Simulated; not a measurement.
Results of a calculation; reference values are marked as such.
In2+, configuration [Kr] 4d10 5s1. Code: a radial shooting solver on a logarithmic mesh with Libxc functionals. Model: scalar-relativistic Kohn-Sham, LDA (Slater exchange, VWN5 correlation), spin-polarised, spherical densities, finite nucleus; open shells are filled with parallel spins first (spin-orbit coupling, left out, can overturn this in heavy ions); Fermi nuclear charge, rms radius 4.6156 fm.

Normalised radial functions P(r) = r R(r), r in bohr:

| r | 4s down | 4p down | 5p up |
|---|---|---|---|
| 0.00158 | 0.0779 | 0.0020 | 0.0006 |
| 0.002108 | 0.0992 | 0.0034 | 0.0010 |
| 0.002811 | 0.1250 | 0.0057 | 0.0017 |
| 0.00375 | 0.1556 | 0.0094 | 0.0029 |
| 0.005001 | 0.1901 | 0.0156 | 0.0048 |
| 0.00667 | 0.2264 | 0.0258 | 0.0079 |
| 0.008897 | 0.2601 | 0.0421 | 0.0128 |
| 0.01187 | 0.2833 | 0.0678 | 0.0207 |
| 0.01583 | 0.2838 | 0.1066 | 0.0325 |
| 0.02111 | 0.2455 | 0.1625 | 0.0496 |
| 0.02815 | 0.1519 | 0.2369 | 0.0722 |
| 0.03755 | -0.0052 | 0.3238 | 0.0987 |
| 0.05008 | -0.2090 | 0.4032 | 0.1227 |
| 0.0668 | -0.3997 | 0.4339 | 0.1317 |
| 0.08909 | -0.4701 | 0.3574 | 0.1078 |
| 0.1198 | -0.2988 | 0.1175 | 0.0338 |
| 0.1598 | 0.1166 | -0.2463 | -0.0774 |
| 0.2131 | 0.5742 | -0.5803 | -0.1771 |
| 0.2842 | 0.6991 | -0.6288 | -0.1847 |
| 0.3791 | 0.2404 | -0.2248 | -0.0501 |
| 0.5056 | -0.5921 | 0.4886 | 0.1704 |
| 0.6743 | -1.2026 | 1.0737 | 0.3117 |
| 0.8994 | -1.1839 | 1.1650 | 0.2256 |
| 1.2 | -0.7274 | 0.8236 | -0.0754 |
| 1.6 | -0.2869 | 0.3963 | -0.4317 |
| 2.134 | -0.0691 | 0.1258 | -0.6585 |
| 2.846 | -0.0091 | 0.0241 | -0.6459 |
| 3.796 | -0.0006 | 0.0024 | -0.4324 |
| 5.063 | 0.0000 | 0.0001 | -0.1887 |
| 6.753 | 0.0000 | 0.0000 | -0.0491 |
| 9.006 | 0.0000 | 0.0000 | -0.0067 |

4s down: eigenvalue -137.61 eV, 3 radial nodes at r = 0.0372, 0.149, 0.414 bohr, <r> = 0.847 bohr, 90 % of the charge inside 1.23 bohr. 4p down: eigenvalue -96.192 eV, 2 radial nodes at r = 0.132, 0.418 bohr, <r> = 0.921 bohr, 90 % of the charge inside 1.36 bohr. 5p up (empty): eigenvalue -16.919 eV, 3 radial nodes at r = 0.132, 0.406, 1.13 bohr, <r> = 2.78 bohr, 90 % of the charge inside 4.06 bohr.

Run time: the calculation behind this took 6.8 s (wall time) on one thread (processor not recorded).
